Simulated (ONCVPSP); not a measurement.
Building the ONCV potential for Bi (Z = 83) (PBE, scalar-relativistic).

- Element: Bi (Z = 83)
- Generator: ONCVPSP 4.0.1
- Type: optimised norm-conserving Vanderbilt (ONCV)
- Functional: PBE
- Relativity: scalar-relativistic
- Frozen core: [Kr] 4d10 4f14
- Valence charge: 23
- Reference configuration: 5s2 5p6 5d10 6s2 6p2.75 (charge +0.25)
- Partial waves: 5s+6s: rc 1.20 bohr, ncon 5, nbas 9, qcut 9.3 1/bohr, 2 projectors; 5p+6p: rc 1.70 bohr, ncon 5, nbas 9, qcut 8.2 1/bohr, 2 projectors; 5d: rc 1.95 bohr, ncon 4, nbas 9, qcut 7.1 1/bohr, 2 projectors, debl 1.7 Ha; f scattering state at 0.04 Ha: rc 1.55 bohr, ncon 5, nbas 9, qcut 8.3 1/bohr, 2 projectors, debl 0.5 Ha
- Local potential: polynomial inside 0.90 bohr (lpopt 3, dvloc0 -1 Ha)
- Core correction: Teter function fitted to the true core (icmod 2), fcfact 0.2

Problem. Estimate the cutoffs (Ha) at which the residual kinetic energy of the hardest occupied pseudo-wave falls to 1 and 0.1 mHa per electron.

Solution. 42 Ha and 137 Ha.

Problem. Does the potential have ghost states?

Solution. No bound ghost flagged; GHOST(+) flagged for s at 194.2 eV.

Problem. Tests: 5s2 5p6 5d10 6s2 6p3; 5s2 5p6 5d10 6s2 6p2; 5s2 5p6 5d10 6s2 6p1; 5s2 5p6 5d9 6s2 6p3. Which has the largest error in its energy relative to the reference configuration, and how large is it?

Solution. 5s2 5p6 5d9 6s2 6p3, with +27 meV (all-electron minus pseudo) on +31.98 eV.

The ONCVPSP run behind this needed 6.8 s of wall time on one thread (processor not recorded).
